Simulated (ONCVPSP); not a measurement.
**Building the ONCV potential for Fe (Z = 26) (BLYP, scalar-relativistic).**

Input for ONCVPSP 4.0.1:

```
# ATOM AND REFERENCE CONFIGURATION
# atsym  z   nc   nv     iexc    psfile
  Fe 26.00    4    3  -106131      upf
#
#   n    l    f
    1    0    2.00
    2    0    2.00
    2    1    6.00
    3    0    2.00
    3    1    6.00
    3    2    7.00
    4    0    1.00
#
# PSEUDOPOTENTIAL AND OPTIMIZATION
# lmax
    2
#
#   l,   rc,      ep,       ncon, nbas, qcut
    0    2.30    0.00    4    8    2.50
    1    1.35    0.00    4    8   11.50
    2    1.00    0.00    4    8   12.50
#
# LOCAL POTENTIAL
# lloc, lpopt,  rc(5),   dvloc0
    4    5    0.90    4.00
#
# VANDERBILT-KLEINMAN-BYLANDER PROJECTORs
# l, nproj, debl
    0    1    3.00
    1    2    3.30
    2    2    3.70
#
# MODEL CORE CHARGE
# icmod, fcfact, rcfact
    0    0.00    0.00
#
# LOG DERIVATIVE ANALYSIS
# epsh1, epsh2, depsh
   -4.00    5.00    0.02
#
# OUTPUT GRID
# rlmax, drl
    6.00    0.01
#
# TEST CONFIGURATIONS
# ncnf
    4
# nvcnf
#   n    l    f
    3
    3    1    6.00
    3    2    6.00
    4    0    2.00
#
    3
    3    1    6.00
    3    2    6.00
    4    0    1.00
#
    3
    3    1    6.00
    3    2    6.00
    4    0    0.00
#
    3
    3    1    6.00
    3    2    5.00
    4    0    0.00
#
```

Command:

```bash
oncvpsp.x < Fe.dat > Fe.out
```

The program printed (shortened: citation, most of the input echo, consistency checks and plot data are left out):

```
ONCVPSP  (Optimized Norm-Conservinng Vanderbilt PSeudopotential)
scalar-relativistic version 4.0.1

#   n    l    f        energy (Ha)
    1    0    2.00    -2.5712848E+02
    2    0    2.00    -2.9943526E+01
    2    1    6.00    -2.5497012E+01
    3    0    2.00    -3.2802136E+00
    3    1    6.00    -2.0396191E+00
    3    2    7.00    -1.3831928E-01
    4    0    1.00    -1.5637113E-01

Reference configufation results
  iterations    65
  all-electron total energy (Ha)   -1.27280124D+03

Begin loop to  construct optimized pseudo wave functions
and semi-local pseudopoentials for all angular momenta

Calculating optimized projector #   1

 for l=   0

    Fraction of norm inside rc  0.263552
    Optimizing pswf for qcut=   2.51 a_B^-1,  ecut=   3.14 Ha
    Residual kinetic energy error=  2.36D-03 Ha

    Energy error per electron        Cutoff
         Ha          eV             Ha
         0.01000     0.27211        2.06
         0.00100     0.02721        4.45
         0.00010     0.00272       26.79
         0.00001     0.00027       33.13

   Wellstate for l =  1  n =  5
     eigenvalue =   1.2604
     asymptotic potential =   1.7604
     half-point radius =  3.8808

Calculating optimized projector #   1

 for l=   1

    Fraction of norm inside rc  0.905340
    Optimizing pswf for qcut=  11.50 a_B^-1,  ecut=  66.16 Ha
    Residual kinetic energy error=  1.00D-08 Ha

    Energy error per electron        Cutoff
         Ha          eV             Ha
         0.01000     0.27211       27.34
         0.00100     0.02721       35.76
         0.00010     0.00272       43.33
         0.00001     0.00027       50.34

Calculating optimized projector #   2

 for l=   1

    Fraction of norm inside rc  0.051827
    Optimizing pswf for qcut=  11.50 a_B^-1,  ecut=  66.16 Ha
    Residual kinetic energy error=  4.64D-09 Ha

    Energy error per electron        Cutoff
         Ha          eV             Ha
         0.01000     0.27211       20.58
         0.00100     0.02721       29.24
         0.00010     0.00272       37.06
         0.00001     0.00027       43.89

   Wellstate for l =  2  n =  5
     eigenvalue =   3.5617
     asymptotic potential =   4.0617
     half-point radius =  2.6170

Calculating optimized projector #   1

 for l=   2

    Fraction of norm inside rc  0.470172
    Optimizing pswf for qcut=  12.51 a_B^-1,  ecut=  78.26 Ha
    Residual kinetic energy error=  3.67D-04 Ha

    Energy error per electron        Cutoff
         Ha          eV             Ha
         0.01000     0.27211       60.71
         0.00100     0.02721       72.61
         0.00010     0.00272      157.72
         0.00001     0.00027      303.53

Calculating optimized projector #   2

 for l=   2

    Fraction of norm inside rc  0.068276
    Optimizing pswf for qcut=  12.51 a_B^-1,  ecut=  78.26 Ha
    Residual kinetic energy error=  6.44D-04 Ha

    Energy error per electron        Cutoff
         Ha          eV             Ha
         0.01000     0.27211       61.61
         0.00100     0.02721       75.71
         0.00010     0.00272      123.44
         0.00001     0.00027      270.29

Construct Vanderbilt / Kleinmman-Bylander projectors

B matrix Hermiticity error, ll=   1
   1   2   -3.1864E-04

  Orthonormal projector coefficients  2.2943E+00 -3.9462E-01

B matrix Hermiticity error, ll=   2
   1   2   -3.6858E-04

  Orthonormal projector coefficients -1.4673E+01 -4.5345E+00

Pseudoatom total energy  -88.999258

Diagnostic tests using Vanderbilt-Kleinman-Bylander pseudopotentials
  1 or more projectors used as specified by nproj input data

   l    rcore       rmatch      e in        delta e   norm test  slope test

   0   2.3070073   2.3770530  -0.1563711  -0.0000003   1.0000002   0.9999891

   1   1.3546549   1.3957852  -2.0396191  -0.0000008   1.0001617   1.0001700
   1   1.3546549   1.3957852   1.2603809   0.0000372   1.0002340   1.0002340

   2   1.0044531   1.0349504  -0.1383193   0.0000090   1.0000974   1.0000882
   2   1.0044531   1.0349504   3.5616807   0.0000151   1.0003840   1.0003840

 Testing for bound ghosts
   n   l    E NL Schr. Eq   E Basis Diag.   E Cutoff

       0                       -3.956322     35.00  WARNING - GHOST(-)
   1   0       -0.156371       -0.148340     35.00

   2   1       -2.039620       -2.039596    165.51

   3   2       -0.138310       -0.095497    340.79

 Testing for highly-localized positive-energy ghosts
       l    <radius>/rc     E Basis Diag.   E Cutoff

Test configuration 0

   n   l     f        eae           eps        diff
   1   0  2.0000 -257.12847996
   2   0  2.0000  -29.94352607
   2   1  6.0000  -25.49701193
   3   0  2.0000   -3.28021361
   3   1  6.0000   -2.03961913   -2.03961988   -7.52D-07
   3   2  7.0000   -0.13831928   -0.13831026    9.02D-06
   4   0  1.0000   -0.15637113   -0.15637148   -3.44D-07

    Total energies and differences
      AE_ref= -1.27280124D+03  AE_tst= -1.27280124D+03  dif=  0.00D+00
      PS_ref= -8.89992583D+01  PS_tst= -8.89992583D+01  dif= -7.39D-13
      PSP excitation error=  7.39D-13

Test configuration 1

   n   l     f        eae           eps        diff
   1   0  2.0000 -257.28995507
   2   0  2.0000  -30.12630096
   2   1  6.0000  -25.67770760
   3   0  2.0000   -3.44443659
   3   1  6.0000   -2.19896818   -2.20251691   -3.55D-03
   3   2  6.0000   -0.27199639   -0.27365254   -1.66D-03
   4   0  2.0000   -0.19192269   -0.19095270    9.70D-04

    Total energies and differences
      AE_ref= -1.27280124D+03  AE_tst= -1.27277378D+03  dif=  2.75D-02
      PS_ref= -8.89992583D+01  PS_tst= -8.89707555D+01  dif=  2.85D-02
      PSP excitation error= -1.04D-03

Test configuration 2

   n   l     f        eae           eps        diff
   1   0  2.0000 -257.60819597
   2   0  2.0000  -30.43770217
   2   1  6.0000  -25.98968962
   3   0  2.0000   -3.76004725
   3   1  6.0000   -2.51493527   -2.51600543   -1.07D-03
   3   2  6.0000   -0.58466819   -0.58467761   -9.42D-06
   4   0  1.0000   -0.45611210   -0.45502739    1.08D-03

    Total energies and differences
      AE_ref= -1.27280124D+03  AE_tst= -1.27245302D+03  dif=  3.48D-01
      PS_ref= -8.89992583D+01  PS_tst= -8.86510589D+01  dif=  3.48D-01
      PSP excitation error=  2.77D-05

Test configuration 3

   n   l     f        eae           eps        diff
   1   0  2.0000 -257.98148415
   2   0  2.0000  -30.80080595
   2   1  6.0000  -26.35365578
   3   0  2.0000   -4.12727461
   3   1  6.0000   -2.88220209   -2.88088892    1.31D-03
   3   2  6.0000   -0.94589126   -0.94461301    1.28D-03

    Total energies and differences
      AE_ref= -1.27280124D+03  AE_tst= -1.27185101D+03  dif=  9.50D-01
      PS_ref= -8.89992583D+01  PS_tst= -8.80496675D+01  dif=  9.50D-01
      PSP excitation error=  6.45D-04

Test configuration 4

psatom: WARNING lschvkbb convergence error n,l,iter=   3   2   3
ea(ii),et,emin,emax -1.383103E-01 -1.521413E-01 -1.521413E-01 -1.521413E-01
run_config: WARNING for fully non-local PS atom, stg. 1
 WARNING no output for configuration 5
```

Note: ghosts flagged at negative energy: s at -107.7 eV; no localised positive-energy state flagged. A true bound ghost makes a file unfit for plane-wave use.

The run took about 5.3 s on one core of a shared server CPU.
